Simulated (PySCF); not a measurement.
**The 13-electron isoelectronic series, spin-free X2C**

All values are computed (PySCF 2.14, energy differences of UHF-based or UKS calculations, no spin-orbit coupling). Each ion has its own even-tempered basis scaled to its charge (17s12p4d4f for the first); frozen: 1s2. Ionisation energies in eV.

| ion | configuration | UHF | LDA | PBE | PBE0 | r2SCAN | MP2 (outer shells) | CCSD (outer shells) | NIST (with spin-orbit, Breit and QED) |
| --- | --- | --- | --- | --- | --- | --- | --- | --- | --- |
| Os⁶³⁺ | [Ne] 3s2 3p1 (2P) | 6900.9 | 6902.4 | 6904.4 | 6903.8 | 6903.6 | 6901.6 | 6901.6 | 7185 ± 19 (t) |
| Ir⁶⁴⁺ | [Ne] 3s2 3p1 (2P) | 7119.1 | 7120.6 | 7122.7 | 7122.1 | 7121.9 | 7119.8 | 7119.9 | 7421 ± 24 (t) |
| Pt⁶⁵⁺ | [Ne] 3s2 3p1 (2P) | 7341.0 | 7342.4 | 7344.5 | 7344.0 | 7343.8 | 7341.7 | 7341.7 | 7660 ± 30 (t) |
| Au⁶⁶⁺ | [Ne] 3s2 3p1 (2P) | 7566.8 | 7568.2 | 7570.3 | 7569.7 | 7569.6 | 7567.5 | 7567.5 | 7910 ± 40 (t) |
| Hg⁶⁷⁺ | [Ne] 3s2 3p1 (2P) | 7796.3 | 7797.7 | 7799.9 | 7799.3 | 7799.2 | 7797.1 | 7797.1 | 8160 ± 40 (t) |
| Tl⁶⁸⁺ | [Ne] 3s2 3p1 (2P) | 8029.8 | 8031.2 | 8033.4 | 8032.8 | 8032.7 | 8030.6 | 8030.6 | 8420 ± 50 (t) |
| Pb⁶⁹⁺ | [Ne] 3s2 3p1 (2P) | 8267.2 | 8268.5 | 8270.8 | 8270.2 | 8270.1 | 8268.0 | 8268.0 | 8680 ± 50 (t) |
| Bi⁷⁰⁺ | [Ne] 3s2 3p1 (2P) | 8508.3 | 8509.6 | 8512.0 | 8511.4 | 8511.3 | 8509.0 | 8509.0 | 8950 ± 60 (t) |
| Po⁷¹⁺ | [Ne] 3s2 3p1 (2P) | 8753.5 | 8754.8 | 8757.2 | 8756.6 | 8756.5 | 8754.3 | 8754.3 | 9220 ± 60 (t) |
| At⁷²⁺ | [Ne] 3s2 3p1 (2P) | 9002.7 | 9003.9 | 9006.4 | 9005.8 | 9005.7 | 9003.5 | 9003.6 | 9500 ± 70 (t) |

Each ion has its own basis, so a series isn't perfectly smooth.

NIST values marked (s) are semi-empirical, (t) theoretical. Open shells are high-spin determinants of the terms that Hund's rules give.

Spin-orbit coupling of the open shells is absent from the calculated values and included in NIST's; it grows fast with Z.
